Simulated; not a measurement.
Bi2+, configuration [Hg] 6p1. Calculated with a radial shooting solver on a logarithmic mesh with Libxc functionals: scalar-relativistic Kohn-Sham, B86b exchange with PBE correlation, spin-polarised, spherical densities, point nucleus; open shells are filled with parallel spins first (spin-orbit coupling, left out, can overturn this in heavy ions).

Radial electron density D(r) = 4 pi r^2 rho(r):

r (bohr)  D(r) (e/bohr)   spin D(r)
0.002025          34.15  -0.0000668
0.002358          41.12  -0.0000745
0.002745          49.05  -0.0000795
0.003195          57.88  -0.0000784
0.00372           67.48  -0.0000665
0.00433           77.54  -0.0000360
0.005041          87.66   0.0000246
0.005869          97.24    0.000132
0.006832          105.6    0.000311
0.007954          112.0    0.000593
0.00926           115.7     0.00102
0.01069           116.4     0.00161
0.01245           114.4     0.00247
0.01449           110.3     0.00364
0.01687           105.7     0.00511
0.01964           103.1     0.00685
0.02287           104.7     0.00868
0.02662           112.0      0.0103
0.03099           124.9      0.0112
0.03608           140.3      0.0108
0.042             153.1     0.00857
0.04889           158.1     0.00470
0.05692           152.7    0.000151
0.06627           139.8    -0.00304
0.07653           127.8    -0.00258
0.08909           123.8     0.00277
0.1037            131.6      0.0114
0.1207            144.2      0.0179
0.1406            148.1      0.0168
0.1636            134.6     0.00775
0.1905            109.2   -0.000747
0.2218            88.64     0.00279
0.2582            85.22      0.0195
0.3006            94.67      0.0338
0.3499            100.4      0.0279
0.4073            90.66     0.00614
0.4742            68.77    -0.00147
0.5477            47.96      0.0257
0.6376            34.24      0.0744
0.7422            28.62      0.0952
0.8641            25.80      0.0561
1.006             21.87     -0.0113
1.171             16.57     -0.0295
1.363             11.40      0.0573
1.587             7.413       0.233
1.848             4.722       0.420
2.151             2.952       0.527
2.504             1.757       0.511
2.915            0.9530       0.394
3.367            0.4731       0.252
3.919            0.1931       0.127
4.563           0.06509      0.0498
5.312           0.01739      0.0149
6.184          0.003499     0.00321
7.199         0.0005023    0.000481

D(r) has 4 maxima, at r = 0.0104, 0.0489, 0.135, 0.347 bohr, and minima at 0.0203, 0.0870, 0.246 bohr, inside which lie 1.88, 10.99, 30.08 electrons.

The run behind this needed 0.44 s of wall time on one thread (processor not recorded).
